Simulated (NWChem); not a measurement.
|  | SMILES | formula | geometry optimised at |
|---|---|---|---|
| A | [AlH2][O][SiH3] | AlSiH5O | B3LYP/6-31G* (spherical d) |
| B | [F][Sn]([F])([F])[SiH3] | SnSiH3F3 | PBE0/def2-SVP |
| C | [AlH2][PH2] | AlPH4 | PBE0/def2-SVP |
| D | [MgH][SiH3] | MgSiH4 | PBE-D3(BJ)/def2-SVP |

Problem. Rank by vertical ionisation energy (ΔSCF), lowest first, as NWChem gives it at PBE/def2-SVP; def2 core potentials past Kr. Flexible species stand in one conformer each, which need not be the lowest.

Solution. D (8.68 eV), C (9.30 eV), A (9.65 eV), B (11.02 eV)
